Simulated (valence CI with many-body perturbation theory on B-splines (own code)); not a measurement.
**Hs³⁺: E2, M1 decay**

Method: valence CI with perturbative core correlation (CI+MBPT): five valence electrons over a frozen Dirac-Fock core [Rn] 5f14, a basis of 7 s, 7 p, 8 d, 6 f, 4 g, 1 h functions for each j, with the one-electron correlation potential Σ1 (screened to all orders), the two-electron term Σ2, the three-electron term Σ3, Breit, model QED; selected single and double excitations, second order for the rest, scaled by the run's own slope (own B-spline code, finite nucleus).

No measured spectrum was set against this ion. As an estimate, terms of the open shell hold to 2 to 4 % of their energy, and close levels can change places; different configurations can be misplaced against each other by 1,000 to 8,000 cm⁻¹. Core correlation moves these levels by up to 7200 cm⁻¹, and in measured spectra 5 to 20 % of such shifts remained as error; rates that hang on mixing are uncertain with them. Among the levels kept, up to 1400 cm⁻¹ of a level comes from second order outside the variational space, and about a tenth of that is noise between levels of different J, which matters for small intervals. Only levels of the ground parity were solved; by the run's estimate the other parity begins above the list, which can be wrong where configurations are misplaced.

Lines 1 to 50 of 117 in falling wavelength, among levels below 50268 cm⁻¹, chosen from the decays that carry over 1 % of a level's rate. Wavelengths and rates use the calculated energies, so an error of 2000 cm⁻¹ moves a line at 2279 nm by 46 % and its rate by three times that or more. Electric multipoles are in the length gauge, E1 and E2 with the static RPA response of the core. Weak lines are less certain than strong ones. Lines between different terms over intervals too small for the method are left out, as are lines whose strength nearly cancels. Where a level lies close to another of its J and parity, the split of strength between their lines is uncertain. Intervals below about 2000 cm⁻¹, as at the head of this list, are uncertain by tens of per cent. Branching is blank where the lifetime is uncertain.

Levels are named by their leading jj configuration (3d3/2^4 stands for four electrons in 3d with j = 3/2), which in mixed levels can hold well under half, so a name can repeat and another be missing. Letters in brackets count levels of one name in rising energy.

```
λ vac (nm)                           Upper                         Lower  Type   A (s⁻¹)  Branch %
      6898        (6d3/2^3 6d5/2 7s) J=9/2  (6d3/2^3 6d5/2 7s) J=7/2 [a]    M1  6.81e-02      24.8
      3017    (6d3/2^3 6d5/2 7s) J=7/2 [a]  (6d3/2^3 6d5/2 7s) J=5/2 [a]    M1  1.31e+00      84.2
      2324         (6d3/2^3 6d5/2^2) J=9/2   (6d3/2^3 6d5/2^2) J=7/2 [a]    M1  1.34e+00      76.9
      2279            (6d3/2^3 7s^2) J=3/2      (6d3/2^3 6d5/2 7s) J=1/2    M1  7.03e-01       5.5
      2218     (6d3/2^3 6d5/2^2) J=5/2 [b]  (6d3/2^3 6d5/2 7s) J=7/2 [a]    M1  2.01e-01       1.2
      1954     (6d3/2^3 6d5/2^2) J=5/2 [b]   (6d3/2^3 6d5/2^2) J=3/2 [a]    M1  8.51e-01       5.3
      1910    (6d3/2^3 6d5/2 7s) J=7/2 [b]      (6d3/2^3 6d5/2 7s) J=9/2    M1  2.43e-01       3.7
      1887            (6d3/2^3 7s^2) J=3/2   (6d3/2^3 6d5/2^2) J=3/2 [a]    M1  2.06e+00      16.2
      1854           (6d3/2^4 6d5/2) J=5/2            (6d3/2^4 7s) J=1/2    E2  1.11e-03     100.0
      1579    (6d3/2^3 6d5/2 7s) J=5/2 [a]  (6d3/2^3 6d5/2 7s) J=3/2 [a]    M1  9.59e+00          
      1524    (6d3/2^3 6d5/2 7s) J=3/2 [b]   (6d3/2^3 6d5/2^2) J=5/2 [b]    M1  2.48e+00       5.3
      1496    (6d3/2^3 6d5/2 7s) J=7/2 [b]  (6d3/2^3 6d5/2 7s) J=7/2 [a]    M1  3.06e+00      46.3
      1447  (6d3/2^2 6d5/2^2 7s) J=9/2 [a]  (6d3/2^3 6d5/2 7s) J=7/2 [b]    M1  5.27e+00      10.7
      1414     (6d3/2^3 6d5/2^2) J=5/2 [b]   (6d3/2^3 6d5/2^2) J=5/2 [a]    M1  3.26e+00      20.1
      1412     (6d3/2^3 6d5/2^2) J=5/2 [a]  (6d3/2^3 6d5/2 7s) J=3/2 [a]    M1  1.18e+00          
      1398        (6d3/2^3 6d5/2^2) J=11/2      (6d3/2^3 6d5/2 7s) J=9/2    M1  6.42e-02      95.8
      1398        (6d3/2^3 6d5/2^2) J=11/2      (6d3/2^3 6d5/2 7s) J=9/2    E2  2.54e-03       3.8
      1354     (6d3/2^2 6d5/2^3) J=7/2 [a]  (6d3/2^3 6d5/2 7s) J=7/2 [b]    M1  3.67e+00       7.6
      1345     (6d3/2^3 6d5/2^2) J=7/2 [a]   (6d3/2^3 6d5/2^2) J=5/2 [a]    M1  5.62e+00      19.7
      1343     (6d3/2^3 6d5/2^2) J=7/2 [b]       (6d3/2^3 6d5/2^2) J=9/2    M1  1.41e+00          
      1294         (6d3/2^3 6d5/2^2) J=9/2      (6d3/2^3 6d5/2 7s) J=9/2    M1  1.95e-02       1.1
      1278     (6d3/2^3 6d5/2^2) J=5/2 [b]  (6d3/2^3 6d5/2 7s) J=5/2 [a]    M1  1.86e+00      11.5
      1249            (6d3/2^3 7s^2) J=3/2  (6d3/2^3 6d5/2 7s) J=5/2 [a]    M1  8.40e-01       6.6
      1221     (6d3/2^3 6d5/2^2) J=7/2 [a]  (6d3/2^3 6d5/2 7s) J=5/2 [a]    M1  6.52e-01       2.3
      1139     (6d3/2^2 6d5/2^3) J=7/2 [b]       (6d3/2^3 6d5/2^2) J=9/2    M1  5.46e+00          
      1126         (6d3/2^2 6d5/2^3) J=5/2   (6d3/2^3 6d5/2^2) J=7/2 [a]    M1  2.99e+00       3.7
      1106     (6d3/2^3 6d5/2^2) J=3/2 [a]  (6d3/2^3 6d5/2 7s) J=3/2 [a]    M1  3.81e-01       2.1
      1104         (6d3/2^2 6d5/2^3) J=5/2          (6d3/2^3 7s^2) J=3/2    M1  8.56e+00      10.7
      1090         (6d3/2^3 6d5/2^2) J=9/2  (6d3/2^3 6d5/2 7s) J=7/2 [a]    M1  2.93e-01      16.8
      1087     (6d3/2^2 6d5/2^3) J=7/2 [a]   (6d3/2^3 6d5/2^2) J=7/2 [a]    M1  3.27e+00       6.8
      1082         (6d3/2^2 6d5/2^3) J=5/2   (6d3/2^3 6d5/2^2) J=5/2 [b]    M1  2.30e+00       2.9
      1081    (6d3/2^3 6d5/2 7s) J=7/2 [b]   (6d3/2^3 6d5/2^2) J=5/2 [a]    M1  8.36e-01      12.7
      1072    (6d3/2^3 6d5/2 7s) J=3/2 [a]            (6d3/2^4 7s) J=1/2    M1  3.11e+01      99.8
      1062  (6d3/2^2 6d5/2^2 7s) J=1/2 [a]      (6d3/2^3 6d5/2 7s) J=1/2    M1  2.12e+01      31.1
      1048  (6d3/2^2 6d5/2^2 7s) J=5/2 [b]  (6d3/2^3 6d5/2 7s) J=7/2 [b]    M1  3.86e+00       5.2
      1046     (6d3/2^2 6d5/2^3) J=7/2 [a]   (6d3/2^3 6d5/2^2) J=5/2 [b]    M1  9.33e+00      19.3
      1006     (6d3/2^3 6d5/2^2) J=7/2 [b]  (6d3/2^3 6d5/2 7s) J=7/2 [b]    M1  2.12e+00          
      1005        (6d3/2^3 6d5/2 7s) J=1/2  (6d3/2^3 6d5/2 7s) J=3/2 [a]    M1  1.26e+01      17.4
      1002         (6d3/2^2 6d5/2^3) J=1/2          (6d3/2^3 7s^2) J=3/2    M1  1.12e+01       7.5
      1000    (6d3/2^3 6d5/2 7s) J=7/2 [b]  (6d3/2^3 6d5/2 7s) J=5/2 [a]    M1  2.19e+00      33.1
     986.8  (6d3/2^2 6d5/2^2 7s) J=5/2 [a]   (6d3/2^3 6d5/2^2) J=3/2 [a]    M1  3.02e+00       4.5
     973.6    (6d3/2^3 6d5/2 7s) J=5/2 [a]         (6d3/2^4 6d5/2) J=5/2    M1  2.42e+00          
     968.0  (6d3/2^2 6d5/2^2 7s) J=1/2 [a]   (6d3/2^3 6d5/2^2) J=3/2 [a]    M1  8.34e-01       1.2
     907.3     (6d3/2^3 6d5/2^2) J=5/2 [a]         (6d3/2^4 6d5/2) J=5/2    M1  3.98e+01          
     881.1  (6d3/2^2 6d5/2^2 7s) J=5/2 [b]   (6d3/2^3 6d5/2^2) J=7/2 [a]    M1  9.00e+00      12.0
     874.1     (6d3/2^3 6d5/2^2) J=3/2 [b]   (6d3/2^3 6d5/2^2) J=5/2 [b]    M1  4.81e+00       3.7
     867.1  (6d3/2^2 6d5/2^2 7s) J=5/2 [b]          (6d3/2^3 7s^2) J=3/2    M1  2.97e+00       4.0
     856.2    (6d3/2^3 6d5/2 7s) J=3/2 [b]   (6d3/2^3 6d5/2^2) J=3/2 [a]    M1  1.67e+01      35.9
     853.7  (6d3/2^2 6d5/2^2 7s) J=5/2 [b]   (6d3/2^3 6d5/2^2) J=5/2 [b]    M1  1.43e+01      19.1
     850.9     (6d3/2^3 6d5/2^2) J=7/2 [b]   (6d3/2^3 6d5/2^2) J=7/2 [a]    M1  2.05e-01
```

Run time: the run behind this took 12 min on one thread of Intel Xeon at 2.3 GHz. The host was shared, so the time is rough.
